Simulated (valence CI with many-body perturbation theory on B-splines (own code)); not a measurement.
**Md LXX in brief**

Method: relativistic CI+MBPT: four valence electrons over a frozen Dirac-Fock core [Ar] 3d10, radial functions for each j: 11 s, 11 p, 9 d, 7 f, 5 g, 2 h, 1 i, with the one-electron correlation potential Σ1 (screened to all orders), the two-electron term Σ2, the three-electron term Σ3, Breit, model QED; selected single and double excitations, second order for the rest (own B-spline code, finite nucleus).

No measured spectrum was set against this ion. As an estimate, large intervals hold to a few tenths of a per cent, small ones and those within an open d or f shell to about a per cent.

Levels are named by their leading jj configuration (3d3/2^4 stands for four electrons in 3d with j = 3/2), which in mixed levels can hold well under half, so a name can repeat and another be missing.

Rates and lifetimes use the calculated energies. Strong lines usually hold to 10 to 20 %, long lifetimes can be off by a factor of two.

What is the ground level?

(4s^2 4p1/2^2) J=0, composition 68 % 4s²4p² ³P + 32 % 4s²4p² ¹S.

Where does the other parity begin?

At (4s 4p1/2^2 4p3/2) J=2, 5583.4 × 10³ cm⁻¹.

Name the longest-lived excited levels whose lifetime is computed, and their main decay.

(4s^2 4p1/2 4p3/2) J=2 at 4216.8 × 10³ cm⁻¹ lives 8.31 ns, mostly by E2 to (4s^2 4p1/2^2) J=0; (4s^2 4p1/2 4p3/2) J=1 at 4165.7 × 10³ cm⁻¹ lives 1.26 ns, mostly by M1 to (4s^2 4p1/2^2) J=0.

What are the static dipole polarisabilities of the lowest levels?

(4s^2 4p1/2^2) J=0 0.00417 bohr³, of which the core gives 0.000443.

What is the ionisation energy?

5585.3 eV; NIST lists 5580 ± 50 eV (theoretical).

Run time: the calculation behind this took 2.5 min of wall time on one thread of Intel Xeon 6975P-C (Granite Rapids). The host was shared, so the time is rough.
